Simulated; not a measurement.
Program: an electronic-structure code.

Input:

```yaml
accuracy: low
crystal:
  lattice:
    - [5.32, 0.0, 0.0]
    - [-3.99, 6.910883, 0.0]
    - [0.0, 0.0, 4.93696]
  atoms:
    - { symbol: Zn, position: [-0.04803519, -0.01091238, 0.0270521] }
    - { symbol: Zn, position: [0.34613115, 0.1831501, 0.53973924] }
    - { symbol: Zn, position: [-0.14616689, 0.32510354, -0.27439944] }
    - { symbol: Zn, position: [0.36817445, 0.64347997, 0.76630448] }
    - { symbol: Zn, position: [-0.09580376, 0.70546841, -0.01899015] }
    - { symbol: Zn, position: [0.18364624, 0.8240489, 0.44986554] }
    - { symbol: Zn, position: [0.42466639, -0.01670035, -0.02699396] }
    - { symbol: Zn, position: [0.75602824, 0.24471937, 0.25213755] }
    - { symbol: Zn, position: [0.44698681, 0.3232489, -0.02142939] }
    - { symbol: Zn, position: [0.63541601, 0.53079675, 0.54022165] }
    - { symbol: Zn, position: [0.4215075, 0.67152864, 0.21052581] }
    - { symbol: Zn, position: [0.74636778, 0.92816349, 0.52721808] }
    - { symbol: F, position: [0.19749153, 0.37902279, 0.33641355] }
basis:
  ecutwfc: 420.0
kpoints:
  mp_grid: { grid: [2, 2, 2] }
hamiltonian:
  xc: pbe
scf:
  occupations: { method: fermi_dirac, width: 0.1 }
  lower_state_search: "off"
  max_iter: 58
md:
  timestep: 2
  n_steps: 25
  ensemble: nvt_langevin
  temperature: 1680.0
  initial_velocities: maxwell_boltzmann
  seed: 734930
  friction: 0.005
  temperature_schedule: [{ n_steps: 500, end_temperature: 100.0 }]
```

Command:

```bash
$ dft run input.yaml --threads 1 --pin off --max-ram 3072MiB --backend cpu --events-out ev --progress --plain --runs-dir out
```

Q: What does the program answer?

A: The program refused the input.

```
Error: invalid value for `md.temperature_schedule`: takes 500 steps (the sum of its n_steps), more than the run's md.n_steps: 25 — raise that, or shorten the schedule
```

Run time: the PBE dynamics run behind this (13 atoms in its input) lasted 0.04 s of wall time on one thread of AMD EPYC 9R45 (Zen 5), with a peak memory of 0.12 GiB. The host was shared, so the time is rough. The program was a development build.
